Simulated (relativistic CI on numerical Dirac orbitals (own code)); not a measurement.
## The 54-electron sequence from Cm XLIII to Lr L

Computed by Dirac-Coulomb-Breit CI, separate exchange-only KLI orbitals for each configuration, model QED (radiative potential, 1s self-energy scaled to tabulated hydrogen-like ionisation energies), unscaled Slater integrals (own radial code, finite nucleus).

Configurations in the expansion (outside the closed core [Kr] 4d10): 4f⁶5s², 5s²5p⁶, 4f⁵5s²6s, 4f⁴5s²6s², 4f⁸, 4f²5s²5p⁴. The list is cut by size and lacks configurations that can hold low levels.

Energies above each ion's lowest level, in cm⁻¹. Levels are followed by their leading LS label, which can pass from one level to another where the coupling changes.

```tsv
Ion	4f⁸ ⁵G6	4f⁸ ⁵D4	4f⁸ ³P2	4f⁸ ⁷F5	4f⁸ ³P0	4f⁸ ⁷F6	4f⁸ ⁷F3
Cm XLIII	0.0	15156.8	55214.6	92594.5	100689.4	105683.3	107465.4
Bk XLIV	0.0	15114.7	56589.5	100575.1	105104.9	112641.0	115676.5
Cf XLV	0.0	151044.2	57981.6	109002.9	109545.4	120110.0	124337.9
Es XLVI	0.0	159712.9	59390.9	117885.2	114005.6	128093.3	133457.7
Fm XLVII	0.0	168874.1	60816.9	127230.5	118480.7	136595.4	143044.7
Md XLVIII	0.0	178535.6	62258.6	137046.9	122965.6	145620.1	153107.6
No XLIX	0.0	188706.1	63715.2	147344.0	127455.5	155173.0	163656.0
Lr L	0.0	199395.2	65185.6	158131.9	131946.4	165260.3	174700.4
```

The lowest level keeps the configuration 4f⁸ and J = 6 throughout.

Between Z = 100 and 103 the energy of 4f⁸ ⁵D4 follows a local power law Z^5.6. For orientation: electrostatic splittings inside a shell grow about linearly with the screened charge, excitations that change n as its square, and fine structure as its fourth power; written in Z itself the exponents are larger, since the screened charge grows faster in proportion.

Time and hardware: 8 timed runs behind this needed 0.61 to 0.63 s of wall time each (median 0.62 s), on one thread of Intel Xeon Platinum 8375C (Ice Lake). The hosts were shared with other jobs, which can slow a run.
